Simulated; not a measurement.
Program: an electronic-structure code.

Input file:

```yaml
crystal:
  lattice:
    - [5.048742, 0.0, 0.0]
    - [0.0, 5.048742, 0.0]
    - [0.0, 0.0, 17.1647]
  atoms:
    - { symbol: H, position: [0.4277868, 0.0, 0.0582591] }
    - { symbol: H, position: [0.0722132, 0.0, 0.0582591] }
    - { symbol: H, position: [0.9277868, 0.0, 0.0582591] }
    - { symbol: H, position: [0.5722132, 0.0, 0.0582591] }
    - { symbol: H, position: [0.4277868, 0.5, 0.0582591] }
    - { symbol: H, position: [0.0722132, 0.5, 0.0582591] }
    - { symbol: H, position: [0.9277868, 0.5, 0.0582591] }
    - { symbol: H, position: [0.5722132, 0.5, 0.0582591] }
    - { symbol: C, position: [0.25, 0.0, 0.0952362] }
    - { symbol: C, position: [0.75, 0.0, 0.0952362] }
    - { symbol: C, position: [0.25, 0.5, 0.0952362] }
    - { symbol: C, position: [0.75, 0.5, 0.0952362] }
    - { symbol: C, position: [0.25, 0.25, 0.1472324] }
    - { symbol: C, position: [0.75, 0.25, 0.1472324] }
    - { symbol: C, position: [0.25, 0.75, 0.1472324] }
    - { symbol: C, position: [0.75, 0.75, 0.1472324] }
    - { symbol: C, position: [-1.598e-05, 0.24999853, 0.19398847] }
    - { symbol: C, position: [0.50002828, 0.24999516, 0.1979569] }
    - { symbol: C, position: [1.002e-05, 0.74998969, 0.2003281] }
    - { symbol: C, position: [0.50000653, 0.74999959, 0.20593146] }
    - { symbol: C, position: [3.03e-06, 0.00976987, 0.24871351] }
    - { symbol: C, position: [0.49999634, 0.01530244, 0.25720266] }
    - { symbol: C, position: [4.14e-06, 0.49021516, 0.24871495] }
    - { symbol: C, position: [0.49999791, 0.48466857, 0.25720327] }
    - { symbol: C, position: [0.23650562, 0.08061619, 0.29967389] }
    - { symbol: C, position: [0.76347709, 0.08038842, 0.29968962] }
    - { symbol: C, position: [0.23650599, 0.41936018, 0.29967306] }
    - { symbol: C, position: [0.76348196, 0.4195924, 0.29968813] }
    - { symbol: W, position: [0.99983083, 0.24998005, 0.38480279] }
basis:
  ecutwfc: 420.0
kpoints:
  mp_grid: { grid: [3, 3, 1] }
hamiltonian:
  xc: pbe
  pseudopotentials: { kind: paw, paw: { folder: soft_1 } }
scf:
  occupations: { method: gaussian, width: 0.05 }
  lower_state_search: "off"
  max_iter: 51
neb:
  images: 5
  f_tol: 0.03
  initial_path: linear
  max_iterations: 8
  optimiser: cg
  spring: 10.0
  constraints: [{ sites: [0, 1, 2, 3, 4, 5, 6, 7, 8, 9, 10, 11, 12, 13, 14, 15] }]
  final_atoms:
    - { symbol: H, position: [0.4277868, 0.0, 0.0582591] }
    - { symbol: H, position: [0.0722132, 0.0, 0.0582591] }
    - { symbol: H, position: [0.9277868, 0.0, 0.0582591] }
    - { symbol: H, position: [0.5722132, 0.0, 0.0582591] }
    - { symbol: H, position: [0.4277868, 0.5, 0.0582591] }
    - { symbol: H, position: [0.0722132, 0.5, 0.0582591] }
    - { symbol: H, position: [0.9277868, 0.5, 0.0582591] }
    - { symbol: H, position: [0.5722132, 0.5, 0.0582591] }
    - { symbol: C, position: [0.25, 0.0, 0.0952362] }
    - { symbol: C, position: [0.75, 0.0, 0.0952362] }
    - { symbol: C, position: [0.25, 0.5, 0.0952362] }
    - { symbol: C, position: [0.75, 0.5, 0.0952362] }
    - { symbol: C, position: [0.25, 0.25, 0.1472324] }
    - { symbol: C, position: [0.75, 0.25, 0.1472324] }
    - { symbol: C, position: [0.25, 0.75, 0.1472324] }
    - { symbol: C, position: [0.75, 0.75, 0.1472324] }
    - { symbol: C, position: [2.832e-05, 0.24999516, 0.1979569] }
    - { symbol: C, position: [0.49998406, 0.24999853, 0.19398847] }
    - { symbol: C, position: [6.57e-06, 0.74999959, 0.20593146] }
    - { symbol: C, position: [0.50001006, 0.74998969, 0.2003281] }
    - { symbol: C, position: [-3.62e-06, 0.01530244, 0.25720266] }
    - { symbol: C, position: [0.50000307, 0.00976987, 0.24871351] }
    - { symbol: C, position: [-2.05e-06, 0.48466857, 0.25720327] }
    - { symbol: C, position: [0.50000418, 0.49021516, 0.24871495] }
    - { symbol: C, position: [0.26347713, 0.08038842, 0.29968962] }
    - { symbol: C, position: [0.73650566, 0.08061619, 0.29967389] }
    - { symbol: C, position: [0.263482, 0.4195924, 0.29968813] }
    - { symbol: C, position: [0.73650603, 0.41936018, 0.29967306] }
    - { symbol: W, position: [1.49983087, 0.24998005, 0.38480279] }
  order_check: true
```

Run as:

```bash
$ dft run input.yaml --threads 2 --pin off --max-ram 5120MiB --backend cpu --events-out ev --progress --plain --runs-dir out
```

**Question.** Does this input run?

**Answer.** The input was rejected before any iteration.

```
Error: YAML parse error: error: line 52 column 14: unknown variant `cg`, expected one of quadratic_models, fire, lbfgs
  --> <input>:52:14
   |
50 |   initial_path: linear
51 |   max_iterations: 8
52 |   optimiser: cg
   |              ^ unknown variant `cg`, expected one of quadratic_models, fire, lbfgs
53 |   spring: 10.0
54 |   constraints: [{ sites: [0, 1, 2, 3, 4, 5, 6, 7, 8, 9, 10, 11, 12, 13, 14, 15…
```

The PBE path search behind this (29 atoms in its input) lasted 0.03 s of wall time on 2 threads of Arm Neoverse V1. The host was shared, and the program was a development build.
